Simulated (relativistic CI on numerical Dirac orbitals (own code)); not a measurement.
**Calculated levels, Md⁶⁺**

These numbers are calculated, not measured: Dirac-Coulomb-Breit CI, separate exchange-only KLI orbitals for each configuration, QED by a radiative potential, valence Slater integrals scaled by 0.75 (own radial code, finite nucleus).

Configuration list (outside the closed core [Rn]): 5f9.

The lowest level is 5f9 6H°_15/2, with 56 % of that term; Hund's rules for 5f9 give 6H° with J = 15/2, in agreement.

```tsv
No.	Configuration	Term	J	E (eV)	%	Landé g
1	5f9	6H°	15/2	0.0000	56	1.254
2	5f9	4F°	9/2	0.9651	41	1.259
3	5f9	4G°	11/2	1.1115	37	1.277
4	5f9	6H°	13/2	1.6829	75	1.236
5	5f9	4D°	3/2	1.7536	31	1.192
6	5f9	6F°	11/2	2.2727	41	1.301
7	5f9	6H°	15/2	2.4515	28	1.098
8	5f9	6F°	7/2	2.4527	47	1.293
9	5f9	6H°	9/2	2.4763	34	1.174
10	5f9	4G°	5/2	2.5399	19	0.961
11	5f9	4G°	7/2	2.5687	32	0.994
12	5f9	4D°	1/2	3.0116	46	-0.053
13	5f9	6F°	5/2	3.0341	44	1.190
14	5f9	4K°	17/2	3.2068	47	1.106
15	5f9	4M°	21/2	3.3668	68	1.108
16	5f9	4L°	19/2	3.4268	52	1.105
17	5f9	4P°	5/2	3.6624	30	1.184
18	5f9	4H°	13/2	3.7489	25	1.072
19	5f9	2H°	11/2	3.9376	27	1.079
20	5f9	2H°	9/2	3.9396	21	1.069
21	5f9	4P°	3/2	4.0303	31	1.477
22	5f9	4D°	7/2	4.0767	31	1.341
23	5f9	4G°	11/2	4.0791	38	1.161
24	5f9	2K°	15/2	4.3433	28	1.048
25	5f9	4F°	9/2	4.3908	29	1.156
26	5f9	2H°	9/2	4.4789	23	1.028
27	5f9	4F°	3/2	4.5971	49	0.703
28	5f9	4G°	7/2	4.6448	35	1.002
29	5f9	4F°	5/2	4.7350	33	0.904
30	5f9	4H°	11/2	4.8808	33	1.125
31	5f9	4I°	15/2	4.9147	31	1.052
32	5f9	2I°	13/2	5.0201	31	1.063
33	5f9	4D°	5/2	5.0615	25	1.170
34	5f9	2F°	7/2	5.0879	42	1.164
35	5f9	6F°	3/2	5.1366	29	1.163
36	5f9	4M°	17/2	5.1932	43	1.038
37	5f9	4H°	13/2	5.3116	32	1.109
38	5f9	4L°	17/2	5.4068	40	1.081
39	5f9	4M°	19/2	5.4207	68	1.077
40	5f9	6P°	5/2	5.5305	32	1.159
41	5f9	4P°	1/2	5.5387	64	1.577
42	5f9	6P°	7/2	5.5524	40	1.406
43	5f9	4I°	11/2	5.5537	24	1.089
44	5f9	4G°	9/2	5.6516	28	1.040
45	5f9	4I°	13/2	5.8226	27	1.007
```

Energies count from the lowest computed level; ° marks odd parity.

The mean weight of the leading LS term, summed over parents, in these 45 levels is 37 %, and that of the leading jj configuration (from the same eigenvectors) 70 %, so jj coupling describes them better and the LS labels are nominal.

One configuration and one scale for all Slater integrals: terms of lower spin can come out thousands of cm⁻¹ low, and their order can be wrong.

LS names give the leading component of a level, which can be under half, so a name can repeat, a term be missing and a line seem to break the LS rules.

Time and hardware: the run behind this needed 0.44 s of wall time on one thread (processor not recorded).
